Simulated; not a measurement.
Coupled-cluster diagnostics for Cu(CO)Br (CuCBrO).

Geometry of the singlet (PBE0-D4/def2-SVP):

```xyz
4

Cu    0.335    0.210    0.502
C    -0.596   -0.391   -0.941
O    -1.189   -0.763   -1.827
Br    1.449    0.944    2.266
```

Correlated methods freeze 20 core orbitals; core or outer-core shells of Br are correlated, in sets that lack core-valence functions.

(1) Estimate the CCSD(T) correlation energy, the shares of MP2 and (T), T1 and the reference's ⟨S²⟩ for: charge 0, singlet, own geometry in def2-TZVPP; and the rough time on 4 threads of Arm Neoverse V2 on a shared host.

Results:

(1) 
| state | basis | correlation (eV) | MP2 share (%) | (T) share (%) | T1 | ⟨S²⟩ (pure) | wall time |
| --- | --- | --- | --- | --- | --- | --- | --- |
| charge 0, singlet, own geometry | def2-TZVPP | -31.360 | 102.3 | 4.6 | 0.023 | 0.00 (0.00) | 48 s |
Customary marks for T1 are 0.02 (closed shells), 0.045 (open shells) and about 0.05 (3d metals). T1 exceeds 0.02 in 1 of 1 rows and 0.045 in 0; the higher it lies, the less the single-reference result can be trusted.
